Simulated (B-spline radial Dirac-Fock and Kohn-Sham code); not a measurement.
# How the levels of berkelium move as electrons are removed

Calculated with a radial B-spline solver, using Dirac-Fock ΔSCF + Breit + QED. Each ion is free and in its tabulated ground configuration. Correlation and solid-state effects are left out.

Reference: Bk⁵²⁺, [Kr] 4d9, with 2s 27923.6 eV, 2p1/2 27027.9 eV, 3s 9155.1 eV, 3p1/2 8755.1 eV, 3p3/2 7568.0 eV, Kα1 (K-L3) 112117.4 eV, Kβ1 (K-M3) 126641.0 eV, Lℓ (L3-M1) 12936.6 eV. Shifts from it, in eV (a dash: the subshell is empty, belongs to an open shell averaged over j, or its hole state is left out as unreliable):

| ion | configuration | 2s | 2p1/2 | 3s | 3p1/2 | 3p3/2 | Kα1 | Kβ1 | Lℓ |
| --- | --- | --- | --- | --- | --- | --- | --- | --- | --- |
| Bk⁵³⁺ | [Kr] 4d8 | ? | ? | ? | ? | ? | ? | ? | ? |
| Bk⁵⁴⁺ | [Kr] 4d7 | +216.4 | +218.1 | +194.9 | +196.9 | +192.3 | +3.90 | +27.64 | +21.16 |
| Bk⁵⁵⁺ | [Kr] 4d6 | +326.4 | +329.0 | +293.7 | +296.6 | +289.8 | +5.97 | +42.02 | +32.13 |
| Bk⁵⁶⁺ | [Kr] 4d5 | +437.4 | +441.0 | +393.3 | +397.4 | +388.1 | +8.11 | +56.76 | +43.38 |

Problem. Give the missing shifts for Bk⁵³⁺.

Solution. 2s +107.6, 2p1/2 +108.5, 3s +97.0, 3p1/2 +98.0, 3p3/2 +95.7, Kα1 +1.91, Kβ1 +13.64, Lℓ +10.45 (eV).

Over this range L1 (2s) moves by +437.4 eV and Kα1 by +8.1 eV: a line is a difference of two levels that shift in the same direction.
